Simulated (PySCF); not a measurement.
# What settings do to a single point of [Eu(NH3)6]3+

The sound run of [Eu(NH3)6]3+ (singlet in the valence; each metal's 4f electrons, 6 of them, lie in its core potential, out of spins and levels) uses PySCF 2.14.0, RKS PBE, Eu lcecp-1-SVP with ECP52, N def2-SVP, H def2-SVP; non-relativistic Hamiltonian with scalar-relativistic core potentials where named; density fitting; no spin-orbit coupling, grid (50, 194), threshold 1e-8 Eh and 55 cycles, at the relaxed geometry:

```xyz
25

Eu    0.0000    0.0000    0.0000
N     0.0216    0.0285    2.5928
H     0.8363    0.5030    3.0282
H    -0.7848    0.5017    3.0447
H     0.0271   -0.9013    3.0553
N    -0.0216   -0.0285   -2.5928
H     0.7848   -0.5017   -3.0447
H    -0.8363   -0.5030   -3.0282
H    -0.0271    0.9013   -3.0553
N     2.5927   -0.0017    0.0045
H     3.0392   -0.4732    0.8151
H     3.0475   -0.4644   -0.8063
H     3.0409    0.9351    0.0108
N     0.0004    2.5924    0.0263
H     0.3947    3.0300    0.8817
H     0.5361    3.0552   -0.7336
H    -0.9333    3.0409   -0.0481
N    -2.5927    0.0017   -0.0045
H    -3.0475    0.4644    0.8063
H    -3.0392    0.4732   -0.8151
H    -3.0409   -0.9351   -0.0108
N    -0.0004   -2.5924   -0.0263
H    -0.5361   -3.0552    0.7336
H    -0.3947   -3.0300   -0.8817
H     0.9333   -3.0409    0.0481
```

There Eu1 has a Mulliken charge of 1.08 e and the dipole about the centre of mass is 0.00 D. Each run below changes one thing and starts from free metal ions and neutral atoms unless it says otherwise; with 55 cycles, smearing, a level shift and second-order steps follow where DIIS fails, and their cycles count. Energy shifts count from the sound run. On f atoms grids over 110 angular points are at least (60, 302).

```
                                change        outcome  cycles  energy shift (eV)  largest force component (eV/Å)  charge on Eu1 (e)  dipole about the centre of mass (D)
                       threshold 0.001      converged       6             0.0000                            0.00               1.08                                 0.00
H7 put 1.1 Å from Eu1, limit 77 cycles      converged      13              15.87                           40.62               0.85                                 3.76
                        grid (40, 110)      converged       9             0.0103                            0.01               1.07                                 0.00
   spin (2S) set to 8, limit 99 cycles  not converged      99                  –                               –                  –                                    –
```

Task: How does the run with this change end: all coordinates × 0.94?

Result: outcome converged, cycles 8, energy shift (eV) 2.13, largest force component (eV/Å) 2.79, charge on Eu1 (e) 1.03, dipole about the centre of mass (D) 0.00.

Unsound on purpose, so not properties of the compound: H7 put 1.1 Å from Eu1, limit 77 cycles.

Forces carry noise of the integration grid, about 0.01 to 0.03 eV/Å.

No frequency check is given that shows the relaxed geometry to be a minimum. An lcecp potential fixes the number of 4f electrons, so in runs with it no electron can move into or out of that shell.

Timing: 7 timed runs behind this (inputs of 25 atoms; 1 unconverged or failed) lasted 25 s to 4.8 min of wall time each (median 40 s), on 4 threads of AMD EPYC 7R43 (Zen 3). The hosts were shared with other jobs.
